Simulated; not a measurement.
Results at the PBE0-D4/def2-TZVP geometry: size of the dipole moment (B3LYP/def2-TZVPP) 3.67 D; HOMO energy (PBE0/def2-TZVPP) -6.91 eV; LUMO energy (ωB97M-V/def2-TZVPP) -0.17 eV.

Each molecule was computed in one conformer, which needn't be the lowest.

Q: Which molecule gave them?
A. `O=C(/C=C(\O)c1ccccc1)C(F)(F)F`
B. `CC(C)C(=O)/C=C(\O)c1ccccc1`
C. `O=C/C=C(\O)c1ccccc1`
D. `CC(=O)CC=O`

A: C. The others give `O=C(/C=C(\O)c1ccccc1)C(F)(F)F`: 7.37, -7.28, -0.25; `CC(C)C(=O)/C=C(\O)c1ccccc1`: 3.24, -6.73, 0.09; `CC(=O)CC=O`: 2.55, -7.47, 0.99.

B3LYP here is the variant with VWN-RPA as its local correlation; programs differ in this.

Wall time of a run on species here: PBE0-D4/def2-TZVP vibrational analysis, 1.9 min. It ran on 4 threads of Intel Xeon 6975P-C. Shared host; development build.
